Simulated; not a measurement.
The numbers below are computed, except where a source is named.
Zr4+, configuration [Ar] 3d10 4s2 4p5.5 4d0.5 (fractional occupations, a model configuration). Code: a radial shooting solver on a logarithmic mesh with Libxc functionals. Model: scalar-relativistic Kohn-Sham, PBEsol, spin-unpolarised, spherical densities, finite nucleus; Fermi nuclear charge, rms radius 4.2694 fm.

Normalised radial functions P(r) = r R(r), r in bohr:

r,5p
0.005179,0.0037
0.006908,0.0061
0.00914,0.0101
0.01219,0.0165
0.01613,0.0262
0.02151,0.0411
0.02846,0.0616
0.03796,0.0890
0.05023,0.1189
0.06646,0.1444
0.08864,0.1509
0.1173,0.1187
0.1564,0.0318
0.207,-0.0935
0.2761,-0.2091
0.3653,-0.2267
0.4872,-0.0905
0.6446,0.1518
0.8597,0.3599
1.138,0.3434
1.517,0.0316
2.007,-0.4013
2.656,-0.6692
3.543,-0.5896
4.687,-0.3028
6.252,-0.0820
8.272,-0.0110

5p (empty): eigenvalue -27.245 eV, 3 radial nodes at r = 0.169, 0.545, 1.55 bohr, <r> = 3.05 bohr, 90 % of the charge inside 4.33 bohr.

Cost: the run behind this needed 0.08 s (wall time) on one thread (processor not recorded).
